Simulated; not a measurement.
Reaction (hydrogenolysis of the Si–C bond): `C#C[Si](N)(O)S` + H₂ → `N[SiH](O)S` + `C#C`

Isolated molecules relaxed with PBE0-D4/def2-TZVP; ΔE leaves out vibrations. CCSD(T)/CBS is the MP2 limit (def2-TZVPP, def2-QZVPP) plus CCSD(T) − MP2 in def2-TZVPP, frozen cores. This one scheme is used for every species. Functionals use def2-TZVPP. HSE06 is defined as in plane-wave codes. One conformer a species, not always the lowest.

```tsv
level	ΔE (kcal/mol)
BLYP-D4	7.4
B97M-V	6.7
PBE0	4.6
HSE06	4.7
LC-ωPBE	3.8
HF/def2-SVP	0.3
CCSD(T)/def2-TZVPP	6.1
MP2/def2-QZVPP	8.1
```

Question: What does CCSD(T)/CBS give? (An estimate is asked.)

Answer: The calculation gave: +6.1 kcal/mol. The listed levels differ from it by 1.3, 0.6, -1.5, -1.4, -2.3, -5.8, 0.0, 2.0 kcal/mol.

Question: What do rigid-rotor, harmonic-oscillator terms from PBE0-D4/def2-TZVP frequencies (298.15 K, 1 bar) make of the CCSD(T)/CBS value? (An estimate is asked.)

Answer: the program gave: ΔZPE = +3.7 kcal/mol, ΔH = +8.7 kcal/mol, ΔS = 20 J/(mol·K), ΔG = +7.2 kcal/mol.

Largest T1 diagnostic among the species: 0.013.

At CCSD(T), def2-SVP lies −1.9 kcal/mol from the extrapolated value and def2-TZVPP −0.1 kcal/mol. From r2SCAN to r2SCAN0 (25 % exact exchange), in def2-TZVPP and without D4, ΔE moves by −1.1 kcal/mol.

CCSD(T)/CBS has its own doubt, a few kJ/mol and more with outer-core shells, so smaller differences from it don't rank the levels.

Wall times of runs on species here (2 to 11 atoms): BLYP-D4/def2-TZVPP single point (4 runs), 0.1 to 3.2 s each; LC-wPBE/def2-TZVPP single point (2 runs), 3.5 to 3.7 s each; PBE0-D4/def2-TZVP relaxation (4 runs), 0.15 to 53 s each; PBE0-D4/def2-TZVP vibrational analysis (4 runs), 0.15 s to 3.8 min each. They ran on 2 to 4 threads of Arm Neoverse V1 (where recorded). Some hosts were shared, so the times are rough. The program was a development build.
